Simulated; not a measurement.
Values are calculated unless marked as measured or tabulated.
Md94+, 7 electrons, occupied as [He] 2s2 2p3.

Level of theory: Dirac Kohn-Sham, relativistic LDA (MacDonald-Vosko exchange, VWN5 correlation), spin-unpolarised, spherical densities, finite nucleus; open shells fill j = l - 1/2 first; Fermi nuclear charge, rms radius 5.89 fm (estimated from 0.836 A^(1/3) + 0.57 fm) (a radial shooting solver on a logarithmic mesh with Libxc functionals).

Energy parts (hartree):
| part | energy |
|---|---|
| total | -19152.2011 |
| kinetic | 27840.5682 |
| electron-nucleus | -47634.0136 |
| Hartree | 725.6652 |
| exchange-correlation | -84.4209 |

Orbitals (lengths in bohr, moments of r in powers of bohr; <r^-3> diverges for s and p1/2; r(max) is where P^2 peaks; r(90%) holds 90 % of the orbital's charge):
orbital  occ.  eigenvalue (hartree)  r(90%)    r(max)      <r^2>  <r^-3>
1s1/2       2             -5765.463  0.0222  0.006820  0.0002003       -
2s1/2       2             -1439.174  0.0761   0.04149   0.002775       -
2p1/2       2             -1419.931  0.0649   0.02856   0.001845       -
2p3/2       1             -1183.861  0.0790   0.03831   0.002886   52870
3s1/2       0             -598.8749   0.171    0.1117    0.01559       -
3p1/2       0             -592.7416   0.162    0.1015    0.01343       -
3p3/2       0             -524.1987   0.183    0.1180    0.01753   17190

The highest occupied level is 2p3/2 at -32215 eV. The density falls to 0.001 e/bohr^3 at r = 0.22 bohr. For comparison, the ionisation energy in NIST's Atomic Spectra Database is 32500 eV (theoretical). In exact Kohn-Sham theory the highest level is minus the ionisation energy, but local and semilocal functionals leave it too shallow, through self-interaction and a potential that decays too fast; potentials with the right tail come closer. Summed over all electrons, <r^2> = 0.01253 bohr^2, which gives a Langevin (diamagnetic) susceptibility term of -0.00992 x 10^-6 cm^3/mol. The electron density at the nucleus is 1.241e+07 e/bohr^3.

Beside tabulated values, note that spin-unpolarised runs miss the spin-polarisation part of the exchange energy of open shells.

Timing: the calculation behind this took 0.04 s of wall time on one thread (processor not recorded).
